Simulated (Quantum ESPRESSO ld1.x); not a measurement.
Po XV, 70 electrons, occupied as [Xe] 4f14 5d2. All-electron calculation, Dirac Kohn-Sham, BLYP, spin-unpolarised, spherical densities, point nucleus; open shells are shared between the two j in proportion to 2j + 1. Program: ld1.x of Quantum ESPRESSO 7.5.

Unscreened Slater integrals over Kohn-Sham orbitals (eV). Large and small components are both included.

| integral | value |
|---|---|
| F0(5d5/2,5d5/2) | 24.616 |
| F2(5d5/2,5d5/2) | 13.217 |
| F4(5d5/2,5d5/2) | 9.0845 |
| F0(5d5/2,5d3/2) | 24.861 |
| F2(5d5/2,5d3/2) | 13.337 |
| G2(5d5/2,5d3/2) | 13.310 |
| G4(5d5/2,5d3/2) | 9.1479 |
| F0(5d5/2,5p3/2) | 26.013 |
| F2(5d5/2,5p3/2) | 13.822 |
| G1(5d5/2,5p3/2) | 17.317 |
| G3(5d5/2,5p3/2) | 11.005 |
| F0(5d5/2,5p1/2) | 26.791 |
| G3(5d5/2,5p1/2) | 10.364 |
| F0(5d5/2,5s1/2) | 27.197 |
| G2(5d5/2,5s1/2) | 12.138 |
| F0(5d3/2,5d3/2) | 25.117 |
| F2(5d3/2,5d3/2) | 13.478 |
| F0(5d3/2,5p3/2) | 26.320 |
| F2(5d3/2,5p3/2) | 14.057 |
| G1(5d3/2,5p3/2) | 17.750 |
| G3(5d3/2,5p3/2) | 11.285 |
| F0(5d3/2,5p1/2) | 27.142 |
| G1(5d3/2,5p1/2) | 17.025 |
| F0(5d3/2,5s1/2) | 27.569 |
| G2(5d3/2,5s1/2) | 12.770 |
| F0(5p3/2,5p3/2) | 27.774 |
| F2(5p3/2,5p3/2) | 15.093 |
| F0(5p3/2,5p1/2) | 28.797 |
| G2(5p3/2,5p1/2) | 15.117 |
| F0(5p3/2,5s1/2) | 29.332 |
| G1(5p3/2,5s1/2) | 19.283 |
| F0(5p1/2,5p1/2) | 30.012 |
| F0(5p1/2,5s1/2) | 30.645 |
| G1(5p1/2,5s1/2) | 21.296 |
| F0(5s1/2,5s1/2) | 31.333 |

Time and hardware: the run behind this took 1.4 s on one thread (processor not recorded).
